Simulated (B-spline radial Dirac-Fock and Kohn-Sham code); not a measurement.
No⁷⁰⁺: L3-M23M23 lines in intermediate coupling

System: the No⁷⁰⁺ ion in the configuration 1s2 2s2 2p6 3s2 3p6 3d10 4s2 4p2.

Method: Dirac-Fock ΔSCF + Breit + QED. Computed with a B-spline atomic structure program. The two-hole levels come from diagonalising the Coulomb interaction among the jj configurations; intensities are independent-particle Coulomb rates. Kinetic energies are from the vacuum level. The model has no electron correlation. Open outer shells are spectators and are not coupled to the holes.

| kinetic energy (eV) | J | leading jj holes (weight) | leading LS term (weight) |
| --- | --- | --- | --- |
| 2902.6 | 0 | M2M2 (1.00) | ³P0 (0.66) |
| 4524.3 | 2 | M2M3 (1.00) | ¹D2 (0.67) |
| 4538.3 | 1 | M2M3 (1.00) | ³P1 (1.00) |
| 6114.2 | 0 | M3M3 (1.00) | ¹S0 (0.66) |
| 6143.1 | 2 | M3M3 (1.00) | ³P2 (0.67) |

The intensity is shared as follows: 6143.1 eV 39.0 %, 4524.3 eV 34.0 %, 4538.3 eV 14.8 %, 6114.2 eV 12.2 %, 2902.6 eV 0.1 %.

The strongest line, by its leading LS label ³P2, lies at 6143.1 eV. The mean weight of the leading component is 1.00 in jj and 0.73 in LS coupling, so jj labels describe these levels better.
